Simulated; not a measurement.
Ionisation ladder of lawrencium, from Lr22+ to Lr43+. Each ion is in the ground configuration listed by NIST, and IE = E(next ion) - E(this ion). Calculated with a radial shooting solver on a logarithmic mesh with Libxc functionals: non-relativistic Kohn-Sham, TPSS, spin-polarised, spherical densities, point nucleus; open shells are filled with parallel spins first (spin-orbit coupling, left out, can overturn this in heavy ions); meta-GGA in the generalised Kohn-Sham scheme; relativity is left out, which matters for an element this heavy.

\begin{tabular}{lrrrrrrrrr}
species & configuration & E (hartree) & IE, Delta-SCF (eV) & -e(HOMO) (eV) & HOMO & <r> HOMO (bohr) & IE, NIST (eV) & kind & error (eV) \\ \hline
Lr22+ & [Hg] 5f1 & -33391.5252 & 449.97 & 440.18 & 6s down & 1.07 & 510 & theory & -60.0 \\
Lr23+ & [Xe] 4f14 5d10 5f1 6s1 & -33374.9893 & 472.75 & 462.81 & 6s up & 1.07 & 540 & theory & -67.2 \\
Lr24+ & [Xe] 4f14 5d10 5f1 & -33357.6159 & 563.78 & 548.00 & 5f up & 0.700 & 560 & theory & +3.8 \\
Lr25+ & [Xe] 4f14 5d10 & -33336.8972 & 756.86 & 739.83 & 5d & 0.643 & 745 & theory & +11.9 \\
Lr26+ & [Xe] 4f14 5d9 & -33309.0832 & 791.08 & 773.93 & 5d down & 0.638 & 779 & theory & +12.1 \\
Lr27+ & [Xe] 4f14 5d8 & -33280.0115 & 825.54 & 808.28 & 5d down & 0.634 & 814 & theory & +11.5 \\
Lr28+ & [Xe] 4f14 5d7 & -33249.6733 & 860.21 & 842.85 & 5d down & 0.629 & 852 & theory & +8.2 \\
Lr29+ & [Xe] 4f14 5d6 & -33218.0613 & 895.03 & 877.60 & 5d down & 0.625 & 888 & theory & +7.0 \\
Lr30+ & [Xe] 4f14 5d5 & -33185.1695 & 940.05 & 922.04 & 5d up & 0.620 & 922 & theory & +18.0 \\
Lr31+ & [Xe] 4f14 5d4 & -33150.6235 & 976.22 & 958.10 & 5d up & 0.615 & 985 & theory & -8.8 \\
Lr32+ & [Xe] 4f14 5d3 & -33114.7479 & 1012.6 & 994.39 & 5d up & 0.611 & 1020 & theory & -7.4 \\
Lr33+ & [Xe] 4f14 5d2 & -33077.5351 & 1049.2 & 1030.9 & 5d up & 0.607 & 1061 & theory & -11.8 \\
Lr34+ & [Xe] 4f14 5d1 & -33038.9784 & 1085.9 & 1067.5 & 5d up & 0.603 & 1098 & theory & -12.1 \\
Lr35+ & [Xe] 4f14 & -32999.0730 & 1252.8 & 1234.0 & 5p & 0.584 & 1280 & theory & -27.2 \\
Lr36+ & [Kr] 4d10 4f14 5s2 5p5 & -32953.0329 & 1290.2 & 1271.6 & 5p down & 0.581 & 1320 & theory & -29.8 \\
Lr37+ & [Kr] 4d10 4f14 5s2 5p4 & -32905.6190 & 1327.0 & 1308.8 & 5p down & 0.578 & 1360 & theory & -33.0 \\
Lr38+ & [Kr] 4d10 4f14 5s2 5p3 & -32856.8517 & 1375.3 & 1356.1 & 5p up & 0.575 & 1410 & theory & -34.7 \\
Lr39+ & [Kr] 4d10 4f14 5s2 5p2 & -32806.3093 & 1413.6 & 1394.5 & 5p up & 0.572 & 1570 & theory & -156.4 \\
Lr40+ & [Kr] 4d10 4f14 5s2 5p1 & -32754.3622 & 1451.2 & 1432.5 & 5p up & 0.569 & 1620 & theory & -168.8 \\
Lr41+ & [Kr] 4d10 4f14 5s2 & -32701.0319 & 1561.4 & 1542.3 & 5s & 0.560 & 1760 & theory & -198.6 \\
Lr42+ & [Kr] 4d10 4f14 5s1 & -32643.6523 & 1604.0 & 1584.8 & 5s up & 0.557 & 1810 & theory & -206.0 \\
Lr43+ & [Kr] 4d10 4f14 & -32584.7059 & 2208.7 & 2169.6 & 4f & 0.274 & 2010 & theory & +198.7 \\
\end{tabular}

Reference values: NIST Atomic Spectra Database (exp. = measured, semi-emp. = semi-empirical, theory = theoretical value adopted there). The ionisation energy per charge of the ion left behind rises most, in proportion, at Lr43+ ([Kr] 4d10 4f14), from 37.303 to 50.198 eV. Relativity is left out here, which matters for elements this heavy. Open shells are spherical and high-spin; term and fine-structure splittings are not resolved.

Cost: 23 timed runs behind this took 0.18 to 0.27 s of wall time each (median 0.22 s), on one thread (processor not recorded).
